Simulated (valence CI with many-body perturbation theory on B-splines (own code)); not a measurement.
## Level structure of Og LXXIX

Computed by relativistic CI+MBPT: four valence electrons over a frozen Dirac-Fock core [Kr], a basis of 9 s, 9 p, 10 d, 8 f, 5 g, 3 h, 1 i functions for each j, with the one-electron correlation potential Σ1, the two-electron term Σ2, the three-electron term Σ3, Breit, model QED; selected CI, second order for the rest (own B-spline code, finite nucleus).

The last digits are not significant, and no measured levels were compared; by estimate large intervals hold to a few tenths of a per cent, small ones and those within an open d or f shell to about a per cent. Only levels of the ground parity were solved; by the run's estimate the other parity begins above the list, which can be wrong where configurations are misplaced. The start configuration was taken from a lighter ion of the sequence.

Levels 1 to 5 of 5, with energies above the lowest level, (4d3/2^4) J=0. "Leading %" is the weight of the configuration and term that name the level; weights of strongly mixed levels are sums over their largest components and can fall short. In the jj column 3d3/2^4 stands for four electrons in 3d with j = 3/2.

| No. | Configuration | Term | J | E (cm⁻¹) | Leading % | g | Leading jj | Second component |
| --- | --- | --- | --- | --- | --- | --- | --- | --- |
| 1 | 4d⁴ | ³P | 0 | 0 | 62 |  | 4d3/2^4 (100 %) | 21 % 4d⁴ ⁵D |
| 2 | 4d⁴ | ⁵D | 1 | 1602300 | 50 | 1.487 | 4d3/2^3 4d5/2 (100 %) | 49 % 4d⁴ ³P |
| 3 | 4d⁴ | ¹G | 4 | 1676500 | 28 | 1.039 | 4d3/2^3 4d5/2 (100 %) | 26 % 4d⁴ ³F |
| 4 | 4d⁴ | ¹D | 2 | 1703600 | 23 | 1.156 | 4d3/2^3 4d5/2 (100 %) | 21 % 4d⁴ ³D |
| 5 | 4d⁴ | ³F | 3 | 1719700 | 33 | 1.075 | 4d3/2^3 4d5/2 (100 %) | 20 % 4d⁴ ³G |

The ionisation energy to 4d³ ²D3/2 of the next ion comes out as 6497.8 eV. All 5 levels together are meant to be complete up to 1788500 cm⁻¹.

The calculation behind this took 85 s of wall time on one thread of Intel Xeon Platinum 8259CL (Skylake/Cascade Lake). The host was shared with other jobs.
